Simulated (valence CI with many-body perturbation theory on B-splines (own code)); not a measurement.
# No52+: key properties

Computed by valence CI with perturbative core correlation (CI+MBPT): four valence electrons over a frozen Dirac-Fock core [Kr] 4d10, radial functions for each j: 7 s, 7 p, 7 d, 7 f, 4 g, 2 h, with the one-electron correlation potential Σ1, the two-electron term Σ2, the three-electron term Σ3, Breit, model QED; selected CI, second order for the rest, scaled by the run's own slope (own B-spline code, finite nucleus).

No measured spectrum was set against this ion. As an estimate, large intervals hold to a few tenths of a per cent, small ones and those within an open d or f shell to about a per cent. The list stops below the first excitations out of the core.

Levels are named by their leading jj configuration (3d3/2^4 stands for four electrons in 3d with j = 3/2), which in mixed levels can hold well under half, so a name can repeat and another be missing.

Rates and lifetimes use the calculated energies. Strong lines usually hold to 10 to 20 %, long lifetimes can be off by a factor of two.

(1) What is the ground level?

(2) What is the ionisation energy?

(3) Name the longest-lived excited levels whose lifetime is computed, and their main decay.

(4) How well does LS coupling describe the low levels?

Answers

(1) (4f5/2^4) J=4, composition 39 % 4f4 3H + 38 % 4f4 5I + 9 % 4f4 1G, g = 0.777.

(2) 2931.5 eV; NIST lists 2860 ± 150 eV (theoretical).

(3) (4f5/2^4) J=2 at 51872 cm⁻¹ lives 26.2 s, mostly by E2 to (4f5/2^4) J=4; (4f5/2^3 4f7/2) J=8 at 235620 cm⁻¹ lives 827 ms, mostly by M1 to (4f5/2^3 4f7/2) J=7; (4f5/2^3 4f7/2) J=7 at 230260 cm⁻¹ lives 130 ms, mostly by M1 to (4f5/2^3 4f7/2) J=6.

(4) Among the lowest 20 levels the leading LS term, summed over configurations, holds 41 % on average. For single configurations the figures are 41 % in LS and 95 % in jj coupling. Terms mix most in the J = 4 level at 351100 cm⁻¹, where the leading one holds 22 %.

Time and hardware: the run behind this took 2.2 min (wall time) on one thread of Intel Xeon at 2.3 GHz. The host was shared with other jobs.
